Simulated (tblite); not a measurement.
Computed with GFN2-xTB (tblite): harmonic, unscaled wavenumbers at the GFN2-xTB geometry, gas phase. Against measured fundamentals such values can be off by several per cent, at times by over 20. Modes of hydrogen on arsenic, boron and silicon can be 10 to 20 % off. One conformer each. Thermal functions are those of the rigid rotor and harmonic oscillator, without mixing of conformers.

Task: Order these by their heat capacity Cp at 200 K, highest first (J/(mol K)).
A. `O=[N+]([O-])c1cccs1`
B. `FC[BH2-][AsH3+]`
C. `C[AsH]CC1=CC=CC=C1`
D. `FP(F)[SiH3]`
E. `N=P1(N(C)C)C=C1`
F. `[AsH2]Cc1ccncc1`

Result: C (115.3), E (113.1), F (95.2), B (83.2), A (80.1), D (78.3).

| SMILES | atoms | mass (u) | symmetry number | modes under 300 cm⁻¹ | ZPE (kJ/mol) | S translation (J/(mol K)) | S rotation | S vibration | S | Cp |
| --- | --- | --- | --- | --- | --- | --- | --- | --- | --- | --- |
| C[AsH]Cc1ccccc1 | 20 | 182.01 | 1 | 6 | 414.9 | 165.5 | 121.4 | 81.5 | 368.3 | 115.3 |
| CN(C)P1(=N)C=C1 | 16 | 116.05 | 1 | 8 | 327.1 | 159.8 | 111.5 | 64.2 | 335.5 | 113.1 |
| [AsH2]Cc1ccncc1 | 16 | 168.99 | 1 | 4 | 308.6 | 164.5 | 119.1 | 54.0 | 337.6 | 95.2 |
| FC[BH2-][AsH3+] | 11 | 123.98 | 1 | 5 | 191.2 | 160.7 | 104.9 | 40.5 | 306.1 | 83.2 |
| O=[N+]([O-])c1cccs1 | 11 | 128.99 | 1 | 3 | 177.0 | 161.2 | 113.3 | 36.1 | 310.6 | 80.1 |
| FP(F)[SiH3] | 7 | 99.97 | 1 | 3 | 75.6 | 158.0 | 104.6 | 37.7 | 300.3 | 78.3 |

Entropies and Cp are for 200 K and 1 bar.

Timing: 5 of the runs behind this (GFN2-xTB harmonic vibrations; inputs of 7 to 20 atoms) needed 0.08 to 0.89 s of wall time each (median 0.57 s), on one thread of various AMD EPYC and Arm Neoverse processors. The hosts were shared with other jobs, which can slow a run.
